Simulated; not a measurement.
Input:
A basis named .json is the Basis Set Exchange file of that set.

Input:
```yaml
crystal:
  periodic: [false, false, false]
  atoms:
    - {symbol: C, position_ang: [-0.82887003, 0.04033910, 0.27540525]}
    - {symbol: C, position_ang: [0.65302642, -0.04629898, -0.02558086]}
    - {symbol: Cl, position_ang: [1.33388926, -1.61785535, 0.59742071]}
    - {symbol: Cl, position_ang: [1.54924575, 1.29747360, 0.81855229]}
    - {symbol: Cl, position_ang: [-1.54790087, -1.30891407, -0.83225821]}
    - {symbol: Cl, position_ang: [-1.33073551, 1.63090185, -0.60926926]}
    - {symbol: H, position_ang: [0.97858506, 0.00845681, -1.06452024]}
basis:
  gaussian:
    orbitals: cc-pV_T+d_Z.json
hamiltonian:
  xc: pbe
total_charge: -1
magnetization: {spin_polarized: false}
correlation: {method: rpa, electrons: outside_noble_gas}
```

Task: Predict the final energy.

Result: -1916.09446 Eh (RPA@PBE/cc-pV(T+d)Z). The basis has 230 functions. The run takes roughly 20 core-seconds.
